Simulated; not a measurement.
The numbers below are computed, except where a source is named.
Br, configuration [Ar] 3d10 4s2 4p5.

Level of theory: scalar-relativistic Kohn-Sham, PBE, spin-polarised, spherical densities, finite nucleus; open shells are filled with parallel spins first; Fermi nuclear charge, rms radius 4.1629 fm (a radial shooting solver on a logarithmic mesh with Libxc functionals).

Energy parts (hartree):
total: -2606.39915
kinetic: 2662.74512
electron-nucleus: -6284.78526
Hartree: 1107.73772
exchange-correlation: -92.09672

Orbitals (lengths in bohr, moments of r in powers of bohr; r(max) is where P^2 peaks; r(90%) holds 90 % of the orbital's charge):
orbital,occ.,eigenvalue (hartree),r(90%),r(max)
1s up,1,-489.4234,0.0764,0.02791
1s down,1,-489.4213,0.0764,0.02791
2s up,1,-63.68885,0.293,0.1592
2s down,1,-63.68769,0.293,0.1592
2p up,3,-56.17343,0.270,0.1274
2p down,3,-56.17140,0.270,0.1274
3s up,1,-8.74926,0.821,0.4840
3s down,1,-8.74651,0.821,0.4841
3p up,3,-6.37619,0.862,0.4811
3p down,3,-6.37311,0.861,0.4812
3d up,5,-2.45276,0.974,0.4311
3d down,5,-2.44879,0.972,0.4311
4s up,1,-0.75312,2.50,1.422
4s down,1,-0.72428,2.50,1.418
4p up,3,-0.30150,3.24,1.668
4p down,2,-0.27387,3.30,1.669

The highest occupied level is 4p down at -7.452 eV. The electron density at the nucleus is 4.499e+04 e/bohr^3 (large components only). Spin moment in Bohr magnetons: 1. Summed over all electrons, <r^2> = 40.14 bohr^2, which gives a Langevin (diamagnetic) susceptibility term of -31.8 x 10^-6 cm^3/mol.

Time and hardware: the run behind this took 0.2 s of wall time on one thread (processor not recorded).
